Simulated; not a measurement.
BH₅OSiZn (`OB[SiH2][ZnH]`). Charge 0, multiplicity 1.

```xyz
9

O     0.7464    1.5295   -1.3502
B     0.3613    1.2052   -0.0932
Si    0.5049   -0.7053    0.5297
Zn   -1.5663   -1.8192    0.1469
H     0.6024    2.4547   -1.5685
H    -0.1182    2.0599    0.6113
H     0.7939   -0.7365    1.9957
H     1.6007   -1.4491   -0.1614
H    -2.9251   -2.5393   -0.1104
```

Q: What are the harmonic wavenumbers in cm⁻¹ at PBE0-D4/def2-TZVP (finite differences of forces, unscaled)? (An estimate is asked.)

A: Computed: 49, 107, 234, 314, 341, 398, 464, 546, 571, 658, 680, 874, 927, 989, 1178, 1349, 1842, 2178, 2186, 2531, 3854.

Q: Is this a minimum?

A: Yes, all 21 modes are real.

Q: Give the ideal-gas thermochemistry at 298.15 K and 1 bar (rigid rotor, harmonic oscillator; point group C1, symmetry number 1).

A: Zero-point energy 133.2 kJ/mol; H(298) − E = 154.2 kJ/mol; entropy 353.4 J/(mol·K), of which translation 169.1, rotation 115.3, vibration 69.0; G(298) − E = 48.8 kJ/mol. Modes under 100 cm⁻¹ are hindered rotations or soft bends, so the harmonic entropy is rough.

Q: And at 400, 500, 600, 800 and 1000 K?

A: 
| T (K) | H − E (kJ/mol) | S (J/mol/K) | G − E (kJ/mol) |
| --- | --- | --- | --- |
| 400 | 165.9 | 387.3 | 11.0 |
| 500 | 179.0 | 416.4 | -29.2 |
| 600 | 193.2 | 442.2 | -72.1 |
| 800 | 224.2 | 486.7 | -165.2 |
| 1000 | 257.7 | 524.0 | -266.3 |

Wall times of runs on this molecule (9 atoms): PBE0-D4/def2-TZVP relaxation, 25 s; PBE0-D4/def2-TZVP vibrational analysis, 1.8 min. They ran on 4 threads of Arm Neoverse V1. The hosts were shared, so the times are rough. The program was a development build.
